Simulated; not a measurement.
Reactions of CH$_{6}$F$_{2}$SiSn, SMILES `[CH3][Sn]([F])([F])[SiH3]`.

Isolated molecules relaxed with PBE0-D4/def2-TZVP; ΔE leaves out vibrations. CCSD(T)/CBS is the MP2 limit (def2-TZVPP, def2-QZVPP) plus CCSD(T) − MP2 in def2-TZVPP, frozen cores. This one scheme is used for every species. def2 core potentials past Kr. For I, Sn outer-core shells are correlated without core-valence functions, which leaves a few kJ/mol of doubt a bond. One conformer a species, not always the lowest.

Problem. Order these by ΔE at CCSD(T)/CBS, lowest first. (Estimate.)
A. `[CH3][Sn]([F])([F])[SiH3]` + HCl → `[F][Sn]([F])([SiH3])[Cl]` + CH₄
B. `[CH3][Sn]([F])([F])[SiH3]` + H–F → `[F][Sn]([F])([F])[SiH3]` + CH₄
C. `[CH3][Sn]([F])([F])[SiH3]` + H₂O → `[OH][Sn]([F])([F])[SiH3]` + CH₄
D. `[CH3][Sn]([F])([F])[SiH3]` + `C#N` → `[CH3][Sn]([F])([F])[C]#N` + SiH₄
E. `[CH3][Sn]([F])([F])[SiH3]` + HI → `[CH3][Sn]([F])([F])[I]` + SiH₄
F. `[CH3][Sn]([F])([F])[SiH3]` + H₂ → `[F][SnH]([F])[SiH3]` + CH₄

Solution. A (-100.3 kJ/mol), E (-84.7 kJ/mol), B (-65.3 kJ/mol), C (-39.9 kJ/mol), F (-20.8 kJ/mol), D (+19.0 kJ/mol).

Largest T1 diagnostic: 0.015, for `[F][Sn]([F])([F])[SiH3]`.

Wall times of runs on species here: MP2/def2-QZVPP single point (7 runs), 3.2 to 33 s each. They ran on 2 to 4 threads of various AMD EPYC, Arm Neoverse and Intel Xeon processors, plus one NVIDIA H100 GPU for 2 of the runs. Shared hosts and GPUs; development build.
